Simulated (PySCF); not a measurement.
Lowest empty level (eV) of eight silicon and germanium compounds: PBE beside HF, computed with PySCF for isolated molecules in the bases named; differences from unrounded values. The eight are the first of their class met in an unordered collection, after screening for sound electronic states; none was chosen by its value. Each molecule has one DFT geometry for both levels.

```json
[
 {"molecule": "Se(SeH)(OSiH3) (H4OSe2Si), SMILES [SeH][Se]O[SiH3]", "basis": "def2-TZVP", "HF": "1.90", "PBE": "-2.39", "difference": "-4.29"},
 {"molecule": "C2H10O2Si2, SMILES C[C@H](O)[SiH2]O[SiH3]", "basis": "def2-TZVP", "HF": "2.75", "PBE": "-1.20", "difference": "-3.95"},
 {"molecule": "C₃H₆OSi, SMILES C#C[Si@@H](C)O", "basis": "def2-TZVP", "HF": "3.05", "PBE": "-1.26", "difference": "-4.31"},
 {"molecule": "ClFH5NSi2, SMILES N[Si@@H](Cl)[SiH2]F", "basis": "def2-TZVP", "HF": "2.58", "PBE": "-1.53", "difference": "-4.11"},
 {"molecule": "C2H7ClFNSi, SMILES CC[Si@](N)(F)Cl", "basis": "def2-TZVP", "HF": "3.15", "PBE": "-0.31", "difference": "-3.45"},
 {"molecule": "C2H10OSi3, SMILES O=C[Si@H]([SiH3])C[SiH3]", "basis": "def2-TZVP", "HF": "2.16", "PBE": "-2.83", "difference": "-4.99"},
 {"molecule": "C3H12Si3, SMILES C1C[SiH](C1)[SiH2][SiH3]", "basis": "def2-TZVP", "HF": "2.90", "PBE": "-0.99", "difference": "-3.90"},
 {"molecule": "C₂H₈N₂Si₂, SMILES [Si@@H]1(N)C=N[C@H]1[SiH3]", "basis": "def2-TZVP", "HF": "2.66", "PBE": "-2.01", "difference": "-4.68"}
]
```

PBE lies below HF in 8 and above it in 0 of the eight; the mean signed difference is -4.21 and the largest -4.99 eV.
